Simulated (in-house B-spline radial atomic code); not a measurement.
Ionising Md IX (Md8+) with different functionals

Computed with an all-electron radial atomic-structure program (B-spline basis): scalar-relativistic (spin-free X2C) Hamiltonian, Fermi nucleus of rms radius 5.89206 fm, spin-polarised at highest spin, spherical fractional occupations for the functionals, the average over the highest-spin determinants for Hartree-Fock. The ionisation energy is the difference of two self-consistent energies, [Rn] 5f7 → [Rn] 5f6, without Breit or QED terms; ε is the level of the shell that loses the electron (its least bound occupied spin orbital). There is no spin-orbit coupling in this Hamiltonian.

Hybrids are left out here: with spherical fractional occupations of an open shell their exact exchange keeps a self-interaction that integer-occupation calculations don't have.

```tsv
method	rung	ΔSCF (eV)	-ε(5f) (eV)
Hartree-Fock	Hartree-Fock	?	?
LDA VWN5	LDA	145.12	134.20
LDA PW92	LDA	145.11	134.19
LDA exchange-only	LDA	?	?
PBE	GGA	145.02	134.10
PBEsol	GGA	145.00	134.08
BLYP	GGA	144.61	133.69
RPBE	GGA	145.00	134.08
PW91	GGA	145.07	134.15
BP86	GGA	145.03	134.11
AM05	GGA	145.01	134.08
OLYP	GGA	145.93	134.97
TPSS	meta-GGA	145.06	134.15
SCAN	meta-GGA	145.22	134.35
r2SCAN	meta-GGA	145.93	135.06
M06-L	meta-GGA	146.03	135.16
revTPSS	meta-GGA	145.05	134.13
```

(1) What does LDA exchange-only give?

(2) What does Hartree-Fock give?

(3) How do they compare with the NIST value?

## Answers

(1) ΔSCF 143.28 eV, and -ε(5f) = 132.39 eV.

(2) ΔSCF 144.09 eV, and -ε(5f) = 146.44 eV.

(3) NIST lists 144 eV ± 2.2 (tabulated theory, ground level to ground level). Errors run from -0.62 to +2.13 eV; all lie within about twice that uncertainty, so the table can't rank the methods. Hartree-Fock also lacks correlation.

Time and hardware: 17 timed runs behind this needed 0.39 to 4.3 s of wall time each (median 0.43 s), on one thread (processor not recorded).
